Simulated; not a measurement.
Q: All-electron atom: Mt20+ in [Hg] 5f(5/2: 5, 7/2: 3) 6p(1/2: 1, 3/2: 0) (not the ground configuration). All-electron calculation, Dirac Kohn-Sham, relativistic LDA (MacDonald-Vosko exchange, VWN5 correlation), spin-unpolarised, spherical densities, finite nucleus; Fermi nuclear charge, rms radius 6.02 fm (estimated from 0.836 A^(1/3) + 0.57 fm). Program: a radial shooting solver on a logarithmic mesh with Libxc functionals. Some entries of the table are withheld. Estimate them.

| orbital | occ. | eigenvalue (eV) | <r> (bohr) | <1/r> (bohr^-1) |
|---|---|---|---|---|
| 1s1/2 | 2 | -176651.7 | 0.01041 | 172.3 |
| 2s1/2 | 2 | -35787.26 | (1) | 45.68 |
| 2p1/2 | 2 | -34828.15 | 0.03345 | 46.05 |
| 2p3/2 | 4 | -25712.29 | 0.04621 | 27.72 |
| 3s1/2 | 2 | -9848.762 | 0.1126 | 16.15 |
| 3p1/2 | 2 | -9387.350 | 0.1044 | 16.15 |
| 3p3/2 | 4 | -7192.927 | 0.1271 | 11.26 |
| 3d3/2 | 4 | -6474.577 | 0.1084 | 11.17 |
| 3d5/2 | 6 | -6083.240 | 0.1147 | 10.40 |
| 4s1/2 | 2 | -3081.594 | 0.2415 | 6.910 |
| 4p1/2 | 2 | (2) | 0.2371 | 6.826 |
| 4p3/2 | 4 | (3) | 0.2789 | 5.151 |
| 4d3/2 | 4 | -1889.971 | 0.2702 | (4) |
| 4d5/2 | 6 | -1785.758 | 0.2816 | (5) |
| 4f5/2 | 6 | -1326.918 | 0.2607 | 4.503 |
| 4f7/2 | 8 | -1296.357 | 0.2659 | 4.399 |
| 5s1/2 | 2 | -1092.793 | 0.4762 | 3.221 |
| 5p1/2 | 2 | (6) | 0.4842 | (7) |
| 5p3/2 | 4 | (8) | 0.5621 | (9) |
| 5d3/2 | 4 | -667.1513 | 0.5898 | 2.305 |
| 5d5/2 | 6 | -639.6777 | 0.6117 | 2.197 |
| 6s1/2 | 2 | -492.9634 | 0.8948 | 1.598 |
| 5f5/2 | 5 | -463.0513 | 0.6745 | 1.910 |
| 5f7/2 | 3 | -456.6032 | 0.6852 | 1.874 |
| 6p1/2 | 1 | -452.4722 | 0.9295 | 1.526 |
| 6p3/2 | 0 | -397.0985 | 1.050 | 1.292 |

A: 
(1) 2s1/2 <r> (bohr): 0.04271
(2) 4p1/2 eigenvalue (eV): -2858.436
(3) 4p3/2 eigenvalue (eV): -2237.543
(4) 4d3/2 <1/r> (bohr^-1): 4.991
(5) 4d5/2 <1/r> (bohr^-1): 4.714
(6) 5p1/2 eigenvalue (eV): -993.8582
(7) 5p1/2 <1/r> (bohr^-1): 3.122
(8) 5p3/2 eigenvalue (eV): -813.4756
(9) 5p3/2 <1/r> (bohr^-1): 2.485

The calculation behind this took 0.14 s (wall time) on one thread (processor not recorded).
